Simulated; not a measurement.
Input for the program:
Input:
```yaml
crystal:
  periodic: [false, false, false]
  atoms:
    - {symbol: Si, position_ang: [-0.00000000, -0.00000000, -0.54858235]}
    - {symbol: O, position_ang: [0.00000000, 0.00000000, 2.16690030]}
basis:
  gaussian:
    orbitals: def2-SV_P_.json
hamiltonian:
  xc: pbe0
scf: {lower_state_search: off}
magnetization: {spin_polarized: true}
```
The basis file holds def2-SV(P) in the JSON format of the Basis Set Exchange. The Si–O bond is stretched to 1.8 times its usual length, and the state found wasn't checked against lower ones.

Question: What is the computed <S^2> (unnamed code with PBE0/def2-SV(P))?

Answer: 1.351. With 11 electrons of each spin, this is a broken-symmetry solution, not a pure singlet (0).

Question: Predict the number of basis functions from PBE0/def2-SV(P).

Answer: 32

Question: Estimate the total energy that PBE0/def2-SV(P) returns for this input.

Answer: -364.1184 Eh
